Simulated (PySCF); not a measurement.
C8H8OS.
Numbering: `[O:1]=[S@@:2]1[CH2:3][CH2:4][c:5]2[cH:6][cH:7][cH:8][cH:9][c:10]21` (hydrogens: H11, H12 on C3; H13, H14 on C4; H15 on C6; H16 on C7; H17 on C8; H18 on C9)

The same species was optimised twice, with GFN2-xTB and with PBE0-D3(BJ)/def2-SVP (PySCF), and the same property calculations (PySCF, gas phase) were run on both structures.

| coordinate | GFN2-xTB | PBE0-D3(BJ)/def2-SVP | change |
| --- | --- | --- | --- |
| O1=S2 (Å) | 1.465 | 1.503 | +0.038 |
| S2–C3 (Å) | 1.861 | 1.842 | -0.019 |
| S2–C10 (Å) | 1.822 | 1.811 | -0.011 |
| C7–C8 (Å) | 1.386 | 1.397 | +0.011 |
| C9–C10 (Å) | 1.379 | 1.389 | +0.010 |
| C5–C10 (Å) | 1.388 | 1.398 | +0.010 |
| C6–C7 (Å) | 1.386 | 1.396 | +0.010 |
| C5–C6 (Å) | 1.385 | 1.394 | +0.009 |
| C8–C9 (Å) | 1.387 | 1.395 | +0.008 |
| C4–C5 (Å) | 1.498 | 1.503 | +0.005 |
| C3–C4 (Å) | 1.521 | 1.523 | +0.002 |
| O1–S2–C10 (°) | 105.4 | 106.9 | +1.5 |
| C4–C5–C6 (°) | 126.6 | 127.8 | +1.2 |
| C4–C5–C10 (°) | 114.1 | 113.4 | -0.7 |
| C3–C4–C5 (°) | 106.3 | 105.6 | -0.7 |
| C5–C10–C9 (°) | 121.8 | 122.3 | +0.5 |
| C6–C5–C10 (°) | 119.3 | 118.9 | -0.4 |
| O1–S2–C3 (°) | 107.2 | 106.8 | -0.4 |
| S2–C10–C9 (°) | 125.2 | 124.8 | -0.4 |

Rotational constants: A = 2330, B = 1011, C = 777.0 MHz (GFN2-xTB) against A = 2313, B = 1002, C = 775.8 MHz (PBE0-D3(BJ)/def2-SVP). Point groups within 0.08 Å: C1 and C1.

On the GFN2-xTB structure: HOMO (eV) -6.60 [PBE0/pcSseg-1]; LUMO (eV) -0.90 [PBE0/pcSseg-1]; dipole (D) 4.06 [PBE0/pcSseg-1]; GIAO shielding of O1 (ppm) 248.3 [PBE0/pcSseg-1]; GIAO shielding of S2 (ppm) 129.8 [PBE0/pcSseg-1]; GIAO shielding of C3 (ppm) 127.5 [PBE0/pcSseg-1]; GIAO shielding of C4 (ppm) 150.5 [PBE0/pcSseg-1]; GIAO shielding of C5 (ppm) 36.8 [PBE0/pcSseg-1]; GIAO shielding of C6 (ppm) 55.8 [PBE0/pcSseg-1]; GIAO shielding of C7 (ppm) 50.2 [PBE0/pcSseg-1]; GIAO shielding of C8 (ppm) 54.0 [PBE0/pcSseg-1].

Question: What do these properties become on the PBE0-D3(BJ)/def2-SVP structure?

Answer: 
| property | level | on GFN2-xTB | on PBE0-D3(BJ)/def2-SVP | change |
| --- | --- | --- | --- | --- |
| HOMO (eV) | PBE0/pcSseg-1 | -6.60 | -6.59 | +0.01 |
| LUMO (eV) | PBE0/pcSseg-1 | -0.90 | -1.01 | -0.11 |
| dipole (D) | PBE0/pcSseg-1 | 4.06 | 4.27 | +0.21 |
| energy, GFN2-xTB geometry as zero (kcal/mol) | PBE0/pcSseg-1 | 0.0 | -1.8 | -1.8 |
| GIAO shielding of O1 (ppm) | PBE0/pcSseg-1 | 248.3 | 235.0 | -13.3 |
| GIAO shielding of S2 (ppm) | PBE0/pcSseg-1 | 129.8 | 141.0 | +11.2 |
| GIAO shielding of C3 (ppm) | PBE0/pcSseg-1 | 127.5 | 126.8 | -0.7 |
| GIAO shielding of C4 (ppm) | PBE0/pcSseg-1 | 150.5 | 149.9 | -0.6 |
| GIAO shielding of C5 (ppm) | PBE0/pcSseg-1 | 36.8 | 34.4 | -2.4 |
| GIAO shielding of C6 (ppm) | PBE0/pcSseg-1 | 55.8 | 53.7 | -2.1 |
| GIAO shielding of C7 (ppm) | PBE0/pcSseg-1 | 50.2 | 47.3 | -2.9 |
| GIAO shielding of C8 (ppm) | PBE0/pcSseg-1 | 54.0 | 51.1 | -2.9 |

The heavy atoms differ by 0.027 Å rms after alignment. Among bonds between heavy atoms O1=S2 changes most (+0.038 Å). Changes are differences of the printed values. Neither structure is proved a minimum here.

Wall time of the runs with 18 atoms in the input: PBE0/pcSseg-1 NMR shielding (2 runs), 44 s each; PBE0-D3(BJ)/def2-SVP geometry optimisation, 1.7 min. They ran on one thread (processor not recorded). This isn't a like-for-like benchmark.
